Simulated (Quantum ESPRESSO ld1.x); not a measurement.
ld1.x (Quantum ESPRESSO 7.5) input

```
 &input
    atom='Cf',
    iswitch=1,
    rel=1,
    dft='REVPBE',
    config='[Rn] 5f4',
    verbosity='high',
    prefix='ld1',
    max_out_wfc=37,
    file_charge='ld1.rho',
 /
```

Command: `OMP_NUM_THREADS=1 ld1.x < ld1.in > ld1.out`

Output (excerpt):

```
     Program LD1 v.7.5 starts

     --------------------------- All-electron run ----------------------------

     scalar relativistic calculation

     atomic number is 98.00
     dft =REVPBE   lsd =0 sic =0 latt =0  beta=0.20 tr2=1.0E-14
     Exchange-correlation= REVPBE
                           (   1   4   4   4   0   0   0)
     mesh =2149 r(mesh) =  99.38811 a.u. xmin = -8.00 dx = 0.00800
     1 Ry =  13.60569312 eV, c = 137.03599908

     n l     nl                  e(Ry)          e(Ha)          e(eV)
     1 0     1S 1( 2.00)   -9993.679463477   -4996.839731738-135970.9359496
     2 0     2S 1( 2.00)   -1923.145237659    -961.572618830 -26165.7239345
     2 1     2P 1( 6.00)   -1558.116669734    -779.058334867 -21199.2572582
     3 0     3S 1( 2.00)    -502.620382362    -251.310191181  -6838.4986798
     3 1     3P 1( 6.00)    -402.897834915    -201.448917457  -5481.7043018
     4 0     4S 1( 2.00)    -139.912851806     -69.956425903  -1903.6113256
     4 1     4P 1( 6.00)    -107.453037342     -53.726518671  -1461.9730512
     3 2     3D 1(10.00)    -325.439754203    -162.719877101  -4427.8334257
     5 0     5S 1( 2.00)     -39.313117388     -19.656558694   -534.8822109
     5 1     5P 1( 6.00)     -28.899382572     -14.449691286   -393.1961307
     4 2     4D 1(10.00)     -77.954806191     -38.977403096  -1060.6291705
     6 0     6S 1( 2.00)     -12.509804015      -6.254902007   -170.2045545
     5 2     5D 1(10.00)     -18.744962065      -9.372481032   -255.0382015
     4 3     4F 1(14.00)     -47.771430432     -23.885715216   -649.9634225
     6 1     6P 1( 6.00)      -9.521235626      -4.760617813   -129.5430101
     5 3     5F 1( 4.00)      -9.156368346      -4.578184173   -124.5787378

     final scf error:  3.3E-15 reached in  34 iterations

     Etot =  -65861.412430 Ry,  -32930.706215 Ha, -896090.166175 eV

     Ekin =   80015.571295 Ry,   40007.785648 Ha, 1088667.308102 eV
     Encl = -168220.303569 Ry,  -84110.151785 Ha,-2288753.827421 eV
     Eh   =   23394.448417 Ry,   11697.224209 Ha,  318297.685945 eV
     Exc  =   -1051.128573 Ry,    -525.564287 Ha,  -14301.332801 eV
```

Run on one thread of a shared host, so times are rough (Intel(R) Xeon(R) Processor @ 2.60GHz): 0.8 s of CPU time, 0.85 s wall, 34 iterations on 2149 mesh points.
